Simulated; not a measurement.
Values are calculated unless marked as measured or tabulated.
Task: Successive ionisation energies (eV) of one element, from differences of total energies of ions in their ground configurations, starting at charge 66: 5138.8, 5224.9, 8273.7, 8454.2, 8636.1, 8819.5, 9004.2, 9190.3, 9637.7, 9833.7, 10031.1, 10229.8, 10775.7, 10945.2, 11115.0, 11284.8, 12793.4, 12986.6, 13410.1, 13586.3, 27808, 28260. Code: a radial shooting solver on a logarithmic mesh with Libxc functionals. Model: Dirac Kohn-Sham, PBE, spin-unpolarised, spherical densities, finite nucleus; open shells fill j = l - 1/2 first; Fermi nuclear charge, rms radius 5.8153 fm. Which element is it?

Result: Curium (Z = 96). The first species listed is Cm66+ in [Ar] 3d10 4s2, the last Cm87+ in [He] 2s2 2p5.

Time and hardware: 23 timed runs behind this needed 0.03 to 0.07 s of wall time each (median 0.06 s), on one thread (processor not recorded).
